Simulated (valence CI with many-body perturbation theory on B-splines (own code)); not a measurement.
## Lr XCVII: electric-dipole lines

Method: valence CI with perturbative core correlation (CI+MBPT): five valence electrons over a frozen Dirac-Fock core [He], radial functions for each j: 11 s, 11 p, 10 d, 8 f, 5 g, 2 h, with the one-electron correlation potential Σ1, the two-electron term Σ2, the three-electron term Σ3, Breit, model QED; selected CI, second order for the rest, scaled by the run's own slope (own B-spline code, finite nucleus).

The last digits are not significant, and no measured levels were compared; by estimate large intervals hold to a few tenths of a per cent, small ones and those within an open d or f shell to about a per cent. Among the levels kept, up to 7000 cm⁻¹ of a level comes from second order outside the variational space, and about a tenth of that is noise between levels of different J, which matters for small intervals.

Lines 51 to 100 of 600 in falling wavelength, among levels below 31026 eV, chosen from the strongest by gf and those to the six lowest levels. Wavelengths and rates use the calculated energies. Electric multipoles are in the length gauge, E1 and E2 with the static RPA response of the core. Weak lines are less certain than strong ones. Lines between different terms over intervals too small for the method are left out, as are lines whose strength nearly cancels.

Levels are named by their leading jj configuration (3d3/2^4 stands for four electrons in 3d with j = 3/2), which in mixed levels can hold well under half, so a name can repeat and another be missing. Letters in brackets count levels of one name in rising energy.

```csv
λ vac (Å),Upper,Lower,A (s⁻¹),S (a.u.) with core polarisation,S without
27.58,(2s 2p1/2^2 2p3/2 3p1/2) J=5/2,(2s^2 2p1/2 2p3/2 3p1/2) J=3/2 [b],1.90e+10,1.18e-03,1.18e-03
27.21,(2s^2 2p1/2^2 5d3/2) J=3/2,(2s^2 2p1/2^2 5p1/2) J=1/2,3.69e+12,1.47e-01,1.47e-01
26.53,(2s^2 2p1/2^2 5p3/2) J=3/2,(2s^2 2p1/2^2 5s) J=1/2,4.20e+12,1.55e-01,1.55e-01
24.22,(2s 2p1/2^2 2p3/2 3d3/2) J=7/2,(2s^2 2p1/2 2p3/2 3d3/2) J=5/2 [b],3.31e+10,1.86e-03,1.86e-03
24.07,(2s 2p1/2^2 2p3/2 3d5/2) J=9/2,(2s^2 2p1/2 2p3/2 3d5/2) J=9/2,2.70e+10,1.86e-03,1.86e-03
23.87,(2s 2p1/2^2 2p3/2 3d5/2) J=7/2 [a],(2s^2 2p1/2 2p3/2 3d5/2) J=7/2 [b],2.84e+10,1.53e-03,1.53e-03
23.76,(2s 2p1/2^2 2p3/2 3s) J=5/2,(2s^2 2p1/2 2p3/2 3s) J=5/2,3.00e+10,1.19e-03,1.19e-03
23.71,(2s 2p1/2^2 2p3/2 3p3/2) J=7/2,(2s^2 2p1/2 2p3/2 3p3/2) J=7/2,1.58e+10,8.30e-04,8.32e-04
23.63,(2s 2p1/2^2 2p3/2 3d5/2) J=9/2,(2s^2 2p1/2 2p3/2 3d5/2) J=7/2 [a],1.45e+11,9.43e-03,9.43e-03
23.57,(2s 2p1/2^2 2p3/2 3d5/2) J=7/2 [a],(2s^2 2p1/2 2p3/2 3d5/2) J=5/2 [b],8.37e+10,4.33e-03,4.33e-03
23.31,(2s 2p1/2^2 2p3/2 3d3/2) J=7/2,(2s^2 2p1/2 2p3/2 3d3/2) J=7/2,3.03e+10,1.51e-03,1.51e-03
23.22,(2s 2p1/2^2 2p3/2 3d3/2) J=5/2 [a],(2s^2 2p1/2 2p3/2 3d3/2) J=3/2 [a],2.30e+10,8.52e-04,8.53e-04
23.14,(2s 2p1/2^2 2p3/2 3s) J=5/2,(2s^2 2p1/2 2p3/2 3s) J=3/2 [a],2.74e+10,1.00e-03,1.01e-03
23.09,(2s 2p1/2^2 2p3/2 3d3/2) J=5/2 [a],(2s^2 2p1/2 2p3/2 3d3/2) J=5/2 [a],3.23e+10,1.18e-03,1.18e-03
22.96,(2s 2p1/2^2 2p3/2 3d5/2) J=5/2 [a],(2s^2 2p1/2 2p3/2 3d5/2) J=5/2 [a],3.35e+10,1.20e-03,1.20e-03
22.89,(2s 2p1/2^2 2p3/2 3d5/2) J=5/2 [a],(2s^2 2p1/2 2p3/2 3d5/2) J=3/2 [a],6.64e+10,2.36e-03,2.36e-03
22.89,(2s 2p1/2^2 2p3/2 3p1/2) J=5/2,(2s^2 2p1/2 2p3/2 3p1/2) J=5/2,3.24e+10,1.15e-03,1.15e-03
22.78,(2s 2p1/2^2 2p3/2 3d5/2) J=1/2,(2s^2 2p1/2 2p3/2 3d5/2) J=3/2 [b],6.43e+10,7.50e-04,7.52e-04
22.75,(2s 2p1/2^2 2p3/2 3d3/2) J=3/2 [a],(2s^2 2p1/2 2p3/2 3d3/2) J=3/2 [a],2.64e+10,6.12e-04,6.13e-04
22.70,(2s 2p1/2 2p3/2^3) J=5/2,(2s^2 2p3/2^3) J=3/2,4.72e+10,1.63e-03,1.64e-03
22.69,(2s 2p1/2^2 2p3/2 3p3/2) J=3/2 [a],(2s^2 2p1/2 2p3/2 3p3/2) J=3/2 [a],2.75e+10,6.35e-04,6.36e-04
22.57,(2s 2p1/2^2 2p3/2 3p1/2) J=5/2,(2s^2 2p1/2 2p3/2 3p1/2) J=3/2 [a],1.86e+10,6.34e-04,6.35e-04
22.38,(2s 2p1/2^2 2p3/2 3p1/2) J=3/2 [a],(2s^2 2p1/2 2p3/2 3p1/2) J=3/2 [a],3.94e+10,8.71e-04,8.72e-04
22.26,(2s 2p1/2^2 2p3/2 3d5/2) J=7/2 [a],(2s^2 2p1/2 2p3/2 3d5/2) J=9/2,1.28e+10,5.56e-04,5.57e-04
22.22,(2s 2p1/2^2 2p3/2 3p1/2) J=3/2 [a],(2s^2 2p1/2 2p3/2 3p1/2) J=1/2,4.19e+10,9.08e-04,9.09e-04
22.18,(2s 2p1/2^2 2p3/2 3s) J=3/2 [a],(2s^2 2p1/2 2p3/2 3s) J=3/2 [b],2.78e+10,5.98e-04,5.99e-04
22.14,(2s 2p1/2^2 2p3/2 3d5/2) J=3/2 [a],(2s^2 2p1/2 2p3/2 3d5/2) J=5/2 [a],4.72e+10,1.01e-03,1.01e-03
22.00,(2s^2 2p1/2 2p3/2 3d5/2) J=5/2 [a],(2s^2 2p1/2 2p3/2 3p3/2) J=5/2 [b],1.55e+11,4.90e-03,4.90e-03
21.93,(2s^2 2p1/2 2p3/2 3d5/2) J=3/2 [b],(2s^2 2p1/2 2p3/2 3p3/2) J=1/2 [b],3.59e+11,7.47e-03,7.47e-03
21.87,(2s^2 2p1/2 2p3/2 3d5/2) J=1/2,(2s^2 2p1/2 2p3/2 3p3/2) J=1/2 [b],3.38e+11,3.49e-03,3.48e-03
21.83,(2s^2 2p1/2 2p3/2 3d5/2) J=3/2 [a],(2s^2 2p1/2 2p3/2 3p3/2) J=3/2 [b],2.55e+11,5.23e-03,5.23e-03
21.77,(2s^2 2p1/2 2p3/2 3d5/2) J=5/2 [a],(2s^2 2p1/2 2p3/2 3p3/2) J=3/2 [b],7.10e+10,2.17e-03,2.17e-03
21.73,(2s 2p1/2^2 2p3/2 3s) J=3/2 [a],(2s^2 2p1/2 2p3/2 3s) J=1/2,3.11e+10,6.30e-04,6.31e-04
21.67,(2s 2p1/2^2 2p3/2 3p3/2) J=5/2 [a],(2s^2 2p1/2 2p3/2 3p3/2) J=7/2,1.79e+10,5.38e-04,5.39e-04
21.40,(2s 2p1/2^2 2p3/2 3d5/2) J=5/2 [a],(2s 2p1/2^2 2p3/2 3p3/2) J=5/2 [a],3.20e+11,9.29e-03,9.29e-03
21.39,(2s 2p1/2^2 2p3/2^2) J=5/2,(2s^2 2p1/2 2p3/2^2) J=5/2,4.53e+10,1.31e-03,1.31e-03
21.34,(2s 2p1/2^2 2p3/2 3d5/2) J=3/2 [b],(2s 2p1/2^2 2p3/2 3p3/2) J=1/2 [b],6.18e+11,1.19e-02,1.19e-02
21.30,(2s^2 2p1/2 2p3/2 3d5/2) J=5/2 [b],(2s^2 2p1/2 2p3/2 3p3/2) J=5/2 [b],1.60e+11,4.57e-03,4.57e-03
21.29,(2s 2p1/2^2 2p3/2 3p3/2) J=5/2 [a],(2s^2 2p1/2 2p3/2 3p3/2) J=5/2 [a],1.83e+10,5.23e-04,5.23e-04
21.23,(2s 2p1/2^2 2p3/2 3d5/2) J=7/2 [a],(2s 2p1/2^2 2p3/2 3p3/2) J=5/2 [a],5.90e+11,2.23e-02,2.23e-02
21.22,(2s 2p1/2^2 2p3/2 3d5/2) J=5/2 [b],(2s 2p1/2^2 2p3/2 3p3/2) J=3/2 [b],7.27e+11,2.06e-02,2.06e-02
21.16,(2s 2p1/2^2 2p3/2 3p3/2) J=1/2 [a],(2s^2 2p1/2 2p3/2 3p3/2) J=3/2 [a],5.78e+10,5.41e-04,5.42e-04
21.11,(2s 2p1/2^2 2p3/2 3d5/2) J=3/2 [a],(2s 2p1/2^2 2p3/2 3p3/2) J=1/2 [a],3.04e+11,5.64e-03,5.64e-03
21.08,(2s^2 2p1/2 2p3/2 3d5/2) J=5/2 [b],(2s^2 2p1/2 2p3/2 3p3/2) J=3/2 [b],5.49e+11,1.52e-02,1.52e-02
21.05,(2s^2 2p1/2 2p3/2 3d5/2) J=7/2 [b],(2s^2 2p1/2 2p3/2 3p3/2) J=5/2 [b],6.93e+11,2.55e-02,2.55e-02
21.02,(2s^2 2p1/2 2p3/2 3d5/2) J=7/2 [a],(2s^2 2p1/2 2p3/2 3p3/2) J=7/2,3.14e+10,1.15e-03,1.15e-03
21.01,(2s 2p1/2^2 2p3/2 3d5/2) J=3/2 [b],(2s 2p1/2^2 2p3/2 3p3/2) J=3/2 [b],2.15e+11,3.94e-03,3.94e-03
20.96,(2s 2p1/2^2 2p3/2 3d5/2) J=7/2 [b],(2s 2p1/2^2 2p3/2 3p3/2) J=5/2 [b],8.84e+11,3.22e-02,3.22e-02
20.96,(2s 2p1/2^2 2p3/2 3d5/2) J=9/2,(2s 2p1/2^2 2p3/2 3p3/2) J=7/2,7.34e+11,3.34e-02,3.34e-02
20.93,(2s^2 2p1/2^2 3d5/2) J=5/2,(2s^2 2p1/2^2 3p3/2) J=3/2,8.88e+11,2.41e-02,2.41e-02
```

The run behind this took 1.9 min of wall time on one thread of Arm Neoverse V1. The host was shared with other jobs, which can slow a run.
